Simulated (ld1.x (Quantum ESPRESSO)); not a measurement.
# americium (Am): what ld1.x (Quantum ESPRESSO) 7.5 does with a changed input

Command:

```bash
ld1.x < Am.in > Am.out
```

Input:

```
&input
   title='Am', zed=95., rel=1, dft='PBE', iswitch=3, beta=0.95,
   config='[Rn] 5f6 6d1 7s2 7p0',
   nld=3, rlderiv=4.10, eminld=-6.0, emaxld=5.0, deld=0.02
 /
 &inputp
   pseudotype=3, lpaw=.true., tm=.true., lloc=-2, rcloc=2.60,
   nlcc=.true., new_core_ps=.true.,
   which_augfun='GAUSS', rmatch_augfun=2.55,
   file_pseudopw='Am.UPF', file_wfcaegen='ae.wfc', file_wfcncgen='nc.wfc', file_beta='beta', file_chi='chi', file_wfcusgen='us.wfc'
 /
6
6S  1  0   2.00   0.00  2.60  2.85  0.0
7S  2  0   2.00   0.00  2.60  2.85  0.0
6P  2  1   6.00   0.00  2.35  2.70  0.0
7P  3  1   0.00   0.00  2.35  2.70  0.0
6D  3  2   1.00   0.00  2.80  3.80  0.0
6D  3  2   0.00   1.35  2.80  3.80  0.0
 &test
   configts(1)='6s2 6p6 6d1 7s2 7p0'
 /
```

This is an input that runs to its end, with one change: mixing beta=0.95.

Question: How does the run end?

Answer: The program runs through. The occupied levels of the test differ from the all-electron ones by at most 0.00004 Ry (unchanged input: 0.00004 Ry). Messages: GAUSS augmentation functions are ususally harder than BESSEL; use BESSEL instead unless you have discontinuity in local potential.

```
     ------------------- End of pseudopotential generation -------------------

     Computing logarithmic derivative in   4.11604
     Computing logarithmic derivative in   4.11604
     Computing the partial wave expansion
     R is outside the sphere for l=    0 j= 0.00
     R is outside the sphere for l=    0 j= 0.00
     R is outside the sphere for l=    1 j= 0.00
     R is outside the sphere for l=    1 j= 0.00
     R is outside the sphere for l=    2 j= 0.00
     R is outside the sphere for l=    2 j= 0.00

     ---------------------- Testing the pseudopotential ----------------------

     Am
     scalar relativistic calculation

     atomic number is 95.00   valence charge is 11.00
     dft = SLA  PW   PBX  PBC   lsd =0 sic =0 latt =0  beta=0.95 tr2=1.0E-14
     mesh =1293 r(mesh) =  99.09937 xmin = -7.00 dx = 0.01250

     n l     nl             e AE (Ry)        e PS (Ry)    De AE-PS (Ry)
     1 0     6S   1( 2.00)       -3.97123       -3.97119       -0.00004
     2 1     6P   1( 6.00)       -1.86204       -1.86202       -0.00003
     3 2     6D   1( 1.00)       -0.15432       -0.15431       -0.00001
     2 0     7S   1( 2.00)       -0.32703       -0.32702       -0.00001
     3 1     7P   1( 0.00)       -0.08224       -0.08223       -0.00000

     eps = 5.1E-16  iter =  7

     Etot =  -60780.656297 Ry,  -30390.328148 Ha, -826962.957387 eV
     Etotps = -1056.315802 Ry,    -528.157901 Ha,  -14371.908646 eV

     Ekin =     167.410259 Ry,      83.705129 Ha,    2277.732607 eV
     Encl =    -275.879127 Ry,    -137.939564 Ha,   -3753.526742 eV
     Ehrt =      52.633152 Ry,      26.316576 Ha,     716.110519 eV
     Ecxc =   -1000.480086 Ry,    -500.240043 Ha,  -13612.225030 eV
     (Ecc =     -74.197358 Ry,     -37.098679 Ha,   -1009.506478 eV)

     ---------------------- End of pseudopotential test ----------------------
```

Cost: of two timed runs behind this, the shorter took 0.87 s of wall time and the longer 1.6 s, on one thread (processor not recorded).
